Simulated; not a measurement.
Reactions of C11H24, SMILES `CCCCCCCCCCC`.

Calculated with an electronic-structure code (gas phase, PBE0-D4/def2-TZVP geometries, no zero-point term in ΔE). CCSD(T)/CBS adds triple-zeta CCSD(T) − MP2 to the extrapolated MP2 energy (def2 sets, frozen cores). This one scheme is used for every species. Functionals use def2-TZVPP. One conformer a species, not always the lowest.

| reaction | CCSD/CBS(def2) (kcal/mol) | MP2/CBS(def2) (kcal/mol) | r2SCAN-D4 (kcal/mol) |
| --- | --- | --- | --- |
| `CCCCCCCCCCC` + `BO` → `BOCCC` + `CCCCCCCC` | 8.1 | 10.0 | 6.9 |
| `CCCCCCCCCCC` + `CCCCO` → `CCCCOCCCC` + `CCCCCCC` | 7.9 | 9.5 | 6.6 |
| `CCCCCCCCCCC` + ethane → `CCCCCCCCC` + `CCCC` | 1.8 | 2.0 | 1.8 |
| `CCCCCCCCCCC` + HCl → `CCCCCCCCCl` + propane | 2.9 | 3.4 | 1.8 |
| `CCCCCCCCCCC` + ethylene → `C=CCCCCCC` + `CCCCC` | -2.4 | -2.7 | -3.4 |
| `CCCCCCCCCCC` + `CCCCCCCC` → `CCCCCCCCCCCC` + `CCCCCCC` | 1.2 | 0.9 | 0.9 |
| `CCCCCCCCCCC` + `CCCCN` → `CCCCNCCCC` + `CCCCCCC` | 4.5 | 5.6 | 3.7 |
| `CCCCCCCCCCC` + CH₃SH → `CCSC` + `CCCCCCCCC` | 2.4 | 1.3 | 1.3 |
| `CCCCCCCCCCC` + H₂O → `CCCCCO` + `CCCCCC` | 12.0 | 14.1 | 9.7 |
| `CCCCCCCCCCC` + `C#CCC` → `CCC#CCCCCC` + `CCCCCC` | -4.6 | -5.3 | -6.2 |

Task: Give the CCSD(T)/CBS values in the same order. (Best estimate.)

Result: The calculation gave: 8.5, 8.2, 1.9, 3.2, -2.2, 0.8, 4.8, 2.0, 12.4, -4.5 kcal/mol.

Largest T1 diagnostic: 0.014, for `BO`.

Wall times of runs on species here: CCSD(T)/def2-TZVPP single point (26 runs), 0.25 s to 16 min each. They ran on 2 to 11 threads of various AMD EPYC, Arm Neoverse and Intel Xeon processors (where recorded), plus one NVIDIA H100 GPU for 14 of the runs. Some shared hosts and GPUs; development build.
